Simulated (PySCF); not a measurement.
# Ionisation energy of Hs⁷³⁺ by level of theory

Hs⁷³⁺ [Ar] 3d10 4s2 4p5 [4p1/2^2 4p3/2^3, M_J = 3/2] → Hs⁷⁴⁺ [Ar] 3d10 4s2 4p4 [4p1/2^2 4p3/2^2, M_J = 2], as a difference of total energies. All numbers are calculated (PySCF 2.14, the two-component X2C-1e Hamiltonian, in an uncontracted even-tempered set (15 s from 16 bohr⁻², ratio 2.8; 14 p from 20 bohr⁻², ratio 2.8; 9 d from 36 bohr⁻², ratio 2.8; 4 f from 85 bohr⁻², ratio 3)). Correlated levels: [Ne] frozen; the 70 highest virtual spinors dropped. "Screened" scales the spin-orbit matrix elements by Boettger's factors to mimic the two-electron term; Breit and QED terms are absent.

| method | ionisation energy (eV) |
| --- | --- |
| GHF (screened spin-orbit) | 5773.4 |
| GMP2 (screened spin-orbit) | 5774.9 |

Breit and QED terms and the two-electron picture change are absent.

The labels give the starting determinants; with spin-orbit coupling the two ends relaxed to ⟨J²⟩ = 3.75, ⟨L²⟩ = 2.41, ⟨S²⟩ = 1.16 and ⟨J²⟩ = 6.00, ⟨L²⟩ = 3.65, ⟨S²⟩ = 1.69.

For comparison: 5780 ± 90 eV (theoretical estimate listed by NIST; NIST Atomic Spectra Database, ionization energies).
